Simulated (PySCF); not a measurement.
Members of one series of related molecules.

All values: CAM-B3LYP/def2-SVPD (PySCF) at PBE0-D3(BJ)/def2-SVP geometries, gas phase, one conformer each. Core orbitals are frozen in the response; Δα² is half the sum of the squared differences of the principal polarisabilities. The calculation is non-relativistic, for germanium too.

(1) Rank by polarisability anisotropy Δα, highest first.
A. `[CH3:1][C:2](=[O:3])[NH:4][CH:5]1[SiH2:6][CH2:7][SiH2:8]1` with C1–C2–N4–C5 -179°, C2–N4–C5–Si6 19°, N4–C5–Si6–C7 155°, C5–Si6–C7–Si8 -24°, Si6–C7–Si8–C5 25°, N4–C5–Si8–C7 -147°
B. `[NH2:1][C:2](=[O:3])[CH:4]1[SiH2:5][CH2:6][SiH2:7]1` with N1–C2–C4–Si5 -136°, C2–C4–Si5–C6 -92°, C4–Si5–C6–Si7 -16°, Si5–C6–Si7–C4 16°, C2–C4–Si7–C6 92°
C. `[CH3:1][NH:2][CH:3]1[SiH2:4][CH2:5][SiH2:6]1` with C1–N2–C3–Si4 -173°, N2–C3–Si4–C5 144°, C3–Si4–C5–Si6 -20°, Si4–C5–Si6–C3 20°, N2–C3–Si6–C5 -144°
D. `[GeH3:1][O:2][CH:3]1[SiH2:4][CH2:5][SiH2:6]1` with Ge1–O2–C3–Si4 64°, O2–C3–Si4–C5 145°, C3–Si4–C5–Si6 -22°, Si4–C5–Si6–C3 22°, O2–C3–Si6–C5 -150°
E. `[cH:1]1[cH:2][cH:3][n:4]([CH:5]2[SiH2:6][CH2:7][SiH2:8]2)[cH:9]1` with C3–N4–C5–Si6 -57°, N4–C5–Si6–C7 150°, C5–Si6–C7–Si8 -21°, Si6–C7–Si8–C5 21°, N4–C5–Si8–C7 -150°

(2) Rank by mean static polarisability, lowest first.
A. `[SiH2]1C(C(=O)N)[SiH2]C1`
B. `O=C(C1[SiH2]C[SiH2]1)C(F)(F)F`
C. `c1ccn(C2[SiH2]C[SiH2]2)c1`
D. `[GeH3][O]C1[SiH2]C[SiH2]1`

(3) Rank by HOMO–LUMO gap, lowest first.
A. `n1(cccc1)C1[SiH2]C[SiH2]1`
B. `CNC1[SiH2]C[SiH2]1`
C. `[GeH3][O]C1[SiH2]C[SiH2]1`
D. `C1[SiH2]C([SiH2]1)C(=O)N`
E. `CC(=O)NC1[SiH2]C[SiH2]1`

Results:

(1) E (5.91 Å³), A (5.35 Å³), D (4.06 Å³), C (3.27 Å³), B (2.25 Å³).

(2) A (14.39 Å³), B (14.93 Å³), D (16.36 Å³), C (18.90 Å³).

(3) A (7.86 eV), B (8.51 eV), C (8.84 eV), E (9.34 eV), D (9.74 eV).

All values together:

```
                       SMILES      formula  μ (D)  HOMO (eV)  LUMO (eV)  α (Å³)  Δα (Å³)  electrons  α per electron (Å³)  ΔSCF removal energy (eV)
           CNC1[SiH2]C[SiH2]1    C3H11NSi2   1.17      -7.72       0.79   14.43     3.27         64                0.225                      8.42
    c1ccn(C2[SiH2]C[SiH2]2)c1    C6H11NSi2   2.65      -7.28       0.58   18.90     5.91         82                0.231                      7.91
O=C(C1[SiH2]C[SiH2]1)C(F)(F)F   C4H7F3OSi2   3.41      -9.66      -0.40   14.93     2.28         94                0.159                         –
    [GeH3][O]C1[SiH2]C[SiH2]1  C2H10GeOSi2   1.33      -8.33       0.51   16.36     4.06         90                0.182                      8.87
       NC(=O)C1[SiH2]C[SiH2]1    C3H9NOSi2   3.05      -9.00       0.75   14.39     2.25         70                0.206                         –
      CC(=O)NC1[SiH2]C[SiH2]1   C4H11NOSi2   3.53      -8.58       0.76   16.32     5.35         78                0.209                      9.18
```

Conformers: `[CH3:1][NH:2][CH:3]1[SiH2:4][CH2:5][SiH2:6]1` with C1–N2–C3–Si4 -173°, N2–C3–Si4–C5 144°, C3–Si4–C5–Si6 -20°, Si4–C5–Si6–C3 20°, N2–C3–Si6–C5 -144°; `[cH:1]1[cH:2][cH:3][n:4]([CH:5]2[SiH2:6][CH2:7][SiH2:8]2)[cH:9]1` with C3–N4–C5–Si6 -57°, N4–C5–Si6–C7 150°, C5–Si6–C7–Si8 -21°, Si6–C7–Si8–C5 21°, N4–C5–Si8–C7 -150°; `[O:1]=[C:2]([CH:3]1[SiH2:4][CH2:5][SiH2:6]1)[C:7]([F:8])([F:9])[F:10]` with O1–C2–C3–Si4 63°, C2–C3–Si4–C5 -94°, C3–Si4–C5–Si6 -17°, Si4–C5–Si6–C3 17°, C2–C3–Si6–C5 91°; `[GeH3:1][O:2][CH:3]1[SiH2:4][CH2:5][SiH2:6]1` with Ge1–O2–C3–Si4 64°, O2–C3–Si4–C5 145°, C3–Si4–C5–Si6 -22°, Si4–C5–Si6–C3 22°, O2–C3–Si6–C5 -150°; `[NH2:1][C:2](=[O:3])[CH:4]1[SiH2:5][CH2:6][SiH2:7]1` with N1–C2–C4–Si5 -136°, C2–C4–Si5–C6 -92°, C4–Si5–C6–Si7 -16°, Si5–C6–Si7–C4 16°, C2–C4–Si7–C6 92°; `[CH3:1][C:2](=[O:3])[NH:4][CH:5]1[SiH2:6][CH2:7][SiH2:8]1` with C1–C2–N4–C5 -179°, C2–N4–C5–Si6 19°, N4–C5–Si6–C7 155°, C5–Si6–C7–Si8 -24°, Si6–C7–Si8–C5 25°, N4–C5–Si8–C7 -147°.

A dash marks a removal energy that wasn't run or isn't settled.

How closely does the mean polarisability follow the number of electrons in this set?

The correlation coefficient is 0.35; α per electron runs from 0.159 to 0.231 Å³.

Time and hardware: 6 timed runs behind this (TDDFT CAM-B3LYP/def2-SVPD; inputs of 16 to 20 atoms) needed 1.7 to 22 min of wall time each (median 3.1 min), on one thread of AMD EPYC 9R45 or Arm Neoverse N1 (where recorded). Some hosts were shared with other jobs, which can slow a run.
